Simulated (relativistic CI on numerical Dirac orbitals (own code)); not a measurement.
**Radial parameters of Cn⁷⁰⁺**

Method of calculation: Dirac-Coulomb-Breit CI, separate exchange-only KLI orbitals for each configuration, model QED (radiative potential, 1s self-energy scaled to tabulated hydrogen-like ionisation energies up to Z = 110 and extrapolated), unscaled Slater integrals (own radial code, finite nucleus).

Slater integrals F^k, G^k are unscaled and averaged over j, outside the closed core [Ar] 3d10; ζ comes from projecting the Hamiltonian with its Breit term on Σ l·s of the shell.

- 4s2 4p6 4d6: F^2(4d,4d) = 419200, F^4(4d,4d) = 285390, ζ(4d) = 501740 cm⁻¹; <r>(4d) = 0.2359, <r^2>(4d) = 0.06387 (bohr units).
- 4s2 4p6 4d5 4f: F^2(4d,4d) = 419020, F^4(4d,4d) = 285260, ζ(4d) = 501360, F^2(4d,4f) = 425280, F^4(4d,4f) = 274750, G^1(4d,4f) = 401900, G^3(4d,4f) = 286770, G^5(4d,4f) = 213680, ζ(4f) = 113610 cm⁻¹; <r>(4d) = 0.236, <r^2>(4d) = 0.06394, <r>(4f) = 0.2151, <r^2>(4f) = 0.05213 (bohr units).
- 4s2 4p5 4d7: ζ(4p) = 4.8028e+06, F^2(4d,4d) = 419170, F^4(4d,4d) = 285360, F^2(4p,4d) = 418520, G^1(4p,4d) = 509540, G^3(4p,4d) = 326360, ζ(4d) = 501070 cm⁻¹; <r>(4p) = 0.2325, <r^2>(4p) = 0.06182, <r>(4d) = 0.2359, <r^2>(4d) = 0.06387 (bohr units).

(1) Give the Racah parameters of the d shell in 4s2 4p6 4d6.

Averages of the first 10 configurations, taken without configuration mixing, which lowers the lowest level and can move excited configurations by several eV; other configurations of the list can lie among them:

| Configuration | Parity | States | Average energy above the lowest level (eV) |
| --- | --- | --- | --- |
| 4s2 4p6 4d6 | even | 210 | 256.1 |
| 4s2 4p6 4d5 4f | odd | 3528 | 725.4 |
| 4s2 4p5 4d7 | odd | 720 | 990.9 |
| 4s2 4p4 4d8 | even | 675 | 1731.4 |
| 4s 4p6 4d7 | even | 240 | 1826.5 |
| 4s 4p6 4d6 4f | odd | 5880 | 2291.7 |
| 4s2 4p6 4d5 5s | even | 504 | 1644.9 |
| 4p6 4d8 | even | 45 | 3405.9 |
| 4s 4p5 4d8 | odd | 540 | 2559.0 |
| 4s2 4p6 4d4 5s2 | even | 210 | 3047.9 |

## Answers

(1) B = F²/49 − 5F⁴/441 = 5319 cm⁻¹ and C = 35F⁴/441 = 22650 cm⁻¹.

Cost: the calculation behind this took 1.3 s (wall time) on one thread (processor not recorded).
